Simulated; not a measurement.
An input meant for [Cu(PH3)2]+ (CuP₂H₆⁺) (charge 1, singlet; atoms displaced at random, 0.03 Å in each coordinate).

```yaml
crystal:
  periodic: [false, false, false]
  atoms:
    - {symbol: Cu, position_ang: [0.036199, 0.044183, 0.029115]}
    - {symbol: P, position_ang: [0.007403, -0.032926, 2.198646]}
    - {symbol: H, position_ang: [0.871786, -0.955476, 2.881018]}
    - {symbol: H, position_ang: [-1.247159, -0.276128, 2.909554]}
    - {symbol: H, position_ang: [0.449425, 1.210348, 2.911724]}
    - {symbol: P, position_ang: [0.004229, -0.014373, -2.239894]}
    - {symbol: H, position_ang: [1.250403, 0.312079, -2.935023]}
    - {symbol: H, position_ang: [-0.887257, 0.941553, -2.909477]}
    - {symbol: H, position_ang: [-0.324386, -1.190580, -2.946005]}
basis:
  gaussian: {orbitals: def2-SVPD, nuclear_model: gaussian}
total_charge: 1
hamiltonian: {xc: {name: r2SCAN50}, dispersion: d3bj}
outputs: {forces: true}
output: {forces: true}
```

```sh
$ dft run in.yaml --threads 4 --pin off --events-out ev --progress --plain --max-ram 3916MiB
```

It prints (some lines left out):

```
Error: YAML parse error: error: line 17 column 1: unknown field `outputs`, expected one of crystal, accuracy, basis, kpoints, hamiltonian, magnetization, projection, total_charge, correlation, batch, efield, external_charges, scf, relax, neb, saddle, md, ramp, phonons, dielectric, real_time, elastic, magnetic_configurations, gw, evaluate, workflow, output, checkpoint, execution
15 | total_charge: 1
16 | hamiltonian: {xc: {name: r2SCAN50}, dispersion: d3bj}
17 | outputs: {forces: true}
18 | output: {forces: true}
```

Q: What is wrong with this run?

A: The input holds a key that doesn't belong there. The input was rejected before any iteration.

Cost: the run behind this (9 atoms in its input) lasted 0.05 s of wall time on 4 threads of Arm Neoverse V1. The host was shared, and the program was a development build.
